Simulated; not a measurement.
Computed with an electronic-structure code on PBE0-D4/def2-TZVP structures; ΔE is electronic, products minus reactants. CCSD(T)/CBS adds triple-zeta CCSD(T) − MP2 to the extrapolated MP2 energy (def2 sets, frozen cores). This one scheme is used for every species. DFT in def2-TZVPP. def2 core potentials past Kr. For Te outer-core shells are correlated without core-valence functions, which leaves a few kJ/mol of doubt a bond. Each species was taken in one conformer, which may not be the lowest.

Consider the ligand exchange at the Si–C bond: `NC#C[SiH3]` + `CC[TeH]` → `CC[Te][SiH3]` + `C#CN`.

```
             level  ΔE (kcal/mol)
           BLYP-D4           -2.4
              PBE0           -3.3
    MP2/def2-TZVPP           -3.4
SCS-MP2/def2-QZVPP           -3.1
```

(1) What does CCSD(T)/CBS give? (An estimate is asked.)

(2) What do rigid-rotor, harmonic-oscillator terms from PBE0-D4/def2-TZVP frequencies (298.15 K, 1 bar) make of the CCSD(T)/CBS value? (Estimate.)

Largest T1 diagnostic among the species: 0.013.

## Answers

(1) The program gave: -4.0 kcal/mol. The listed levels differ from it by 1.6, 0.7, 0.6, 0.9 kcal/mol.

(2) The calculation gave: ΔZPE = +1.4 kcal/mol, ΔH = -2.5 kcal/mol, ΔS = -15 J/(mol·K), ΔG = -1.5 kcal/mol. Modes under 50 cm⁻¹ make the entropy rough.

In def2-TZVPP, CCSD(T) changes the Hartree–Fock value by −1.4 kcal/mol (the triples alone add −0.2 kcal/mol) and MP2 changes it by −2.4 kcal/mol. Leaving LDA and LC-ωPBE aside and taking each functional with its dispersion term where it has one, the values, not all of them listed here, spread over 3.8 kcal/mol, from HSE06-D4 to B97M-V. The D4 term adds −1.2 kcal/mol with B3LYP and −0.7 kcal/mol with PBE0; it sums over pairs of atoms, weighted by their polarisabilities, and B3LYP, whose exchange is more repulsive, gets the larger term.

B3LYP here is the variant with VWN-RPA as its local correlation; programs differ in this.

CCSD(T)/CBS has its own doubt, a few kJ/mol and more with outer-core shells, so smaller differences from it don't rank the levels.

Wall times of runs on species here (6 to 12 atoms): BLYP-D4/def2-TZVPP single point (4 runs), 0.5 to 3.7 s each on 2 to 4 threads; PBE0-D4/def2-TZVPP single point (4 runs), 0.6 to 6 s each on 2 to 4 threads; B97M-V/def2-TZVPP single point (4 runs), 1.4 to 18 s each on 2 to 4 threads; PBE0-D4/def2-TZVP relaxation (4 runs), 4.1 to 41 s each on 2 to 4 threads; CCSD(T)/def2-TZVPP single point (4 runs), 3.3 s to 7.5 min each on 2 to 4 threads; CCSD(T)/def2-QZVPP single point, 2.9 min on 2 threads. The processor was Arm Neoverse V1 (where recorded). Some hosts were shared, so the times are rough. The program was a development build.
